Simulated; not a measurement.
Ra48+, configuration [Kr] 4d4.

Method: non-relativistic Kohn-Sham, PBE, spin-polarised, spherical densities, point nucleus; open shells are filled with parallel spins first (spin-orbit coupling, left out, can overturn this in heavy ions); relativity is left out, which matters for an element this heavy; computed with a radial shooting solver on a logarithmic mesh with Libxc functionals.

Energy parts (hartree):
| part | energy |
|---|---|
| total | -21490.5699 |
| kinetic | 21488.2717 |
| electron-nucleus | -47185.6130 |
| Hartree | 4515.2253 |
| exchange-correlation | -308.4539 |

Orbitals (lengths in bohr, moments of r in powers of bohr; r(max) is where P^2 peaks; r(90%) holds 90 % of the orbital's charge):
| orbital | occ. | eigenvalue (hartree) | <r> | r(max) | r(90%) |
|---|---|---|---|---|---|
| 1s up | 1 | -3451.871 | 0.01719 | 0.01141 | 0.0305 |
| 1s down | 1 | -3451.866 | 0.01719 | 0.01141 | 0.0305 |
| 2s up | 1 | -664.4121 | 0.07203 | 0.06182 | 0.110 |
| 2s down | 1 | -664.1754 | 0.07202 | 0.06181 | 0.110 |
| 2p up | 3 | -644.7556 | 0.06078 | 0.04787 | 0.0980 |
| 2p down | 3 | -644.5734 | 0.06077 | 0.04786 | 0.0979 |
| 3s up | 1 | -226.4131 | 0.1776 | 0.1665 | 0.258 |
| 3s down | 1 | -226.2808 | 0.1775 | 0.1665 | 0.258 |
| 3p up | 3 | -217.2139 | 0.1685 | 0.1561 | 0.250 |
| 3p down | 3 | -217.0864 | 0.1683 | 0.1561 | 0.249 |
| 3d up | 5 | -200.3248 | 0.1461 | 0.1218 | 0.224 |
| 3d down | 5 | -200.1455 | 0.1460 | 0.1218 | 0.224 |
| 4s up | 1 | -107.1356 | 0.3491 | 0.3454 | 0.491 |
| 4s down | 1 | -106.6454 | 0.3496 | 0.3454 | 0.492 |
| 4p up | 3 | -102.9554 | 0.3446 | 0.3400 | 0.490 |
| 4p down | 3 | -102.4591 | 0.3451 | 0.3401 | 0.491 |
| 4d up | 4 | -95.51288 | 0.3315 | 0.3224 | 0.481 |
| 4d down | 0 | -95.00224 | 0.3319 | 0.3225 | 0.482 |

The highest occupied level is 4d up at -2599.0 eV. The electron density at the nucleus is 4.916e+05 e/bohr^3. For comparison, the ionisation energy in NIST's Atomic Spectra Database is 2662 eV (theoretical). In exact Kohn-Sham theory the highest level is minus the ionisation energy, but local and semilocal functionals leave it too shallow, through self-interaction and a potential that decays too fast; potentials with the right tail come closer. The density falls to 0.001 e/bohr^3 at r = 0.92 bohr. Virial ratio -V/T = 2.00011. Summed over all electrons, <r^2> = 2.136 bohr^2, which gives a Langevin (diamagnetic) susceptibility term of -1.69 x 10^-6 cm^3/mol. Spin moment in Bohr magnetons: 4.

Timing: the calculation behind this took 0.14 s (wall time) on one thread (processor not recorded).
